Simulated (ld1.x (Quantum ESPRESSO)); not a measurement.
# Pseudopotential generation for Bk (Z = 97): PAW, LDA (PZ), fully relativistic.

| Quantity | Value |
| --- | --- |
| Element | Bk |
| Generator | ld1.x (Quantum ESPRESSO) 7.5 |
| Type | PAW |
| Functional | LDA (PZ) |
| Relativity | fully relativistic |
| Frozen core | [Rn] |
| Valence charge | 11 |
| Reference configuration | 5f9 6d0 7s1.5 7p0.5 |
| Partial waves | 7s (bound): rcut 2.70, rcutus 3.20 bohr; 7s channel at 0.25 Ry: rcut 2.70, rcutus 3.20 bohr; 7p (bound): rcut 2.75, rcutus 3.40 bohr; 7p channel at 0.75 Ry: rcut 2.75, rcutus 3.40 bohr; 6d (bound, empty): rcut 3.35, rcutus 4.05 bohr; 6d channel at 0.85 Ry: rcut 3.35, rcutus 4.05 bohr; 5f (bound): rcut 1.15, rcutus 1.40 bohr; 5f channel at 4.35 Ry: rcut 1.15, rcutus 1.40 bohr |
| Local potential | all-electron potential smoothed inside 3.40 bohr (lloc = -1) |
| Core correction | Bessel-smoothed model core, default radius (core density twice the valence density) |
| Augmentation charge | PSQ, inside the norm-conserving radii |

Open shells are filled in proportion to 2j + 1 (rel_dist='average').

All-electron outer shells of the reference configuration (LDA (PZ), scalar-relativistic, ld1.x):

| shell | level (eV) | outermost node (bohr) | outermost maximum (bohr) |
| --- | --- | --- | --- |
| 6s | -55.64 | 0.70 | 1.21 |
| 6p | -24.84 | 0.80 | 1.47 |
| 7s | -4.72 | 1.59 | 3.24 |
| 5f | -4.64 | 0.39 | 0.89 |
| 6d | -1.74 | 0.96 | 2.37 |
| 7p | -1.40 | 2.07 | 4.95 |

(1) Does this generation succeed?

Results:

(1) No. ld1.x (Quantum ESPRESSO) 7.5 stopped with "find_q: too many iterations": no Bessel wave vectors were found for the pseudised augmentation function at its matching radius.

The calculation behind this lasted 0.76 s of wall time on one thread (processor not recorded).
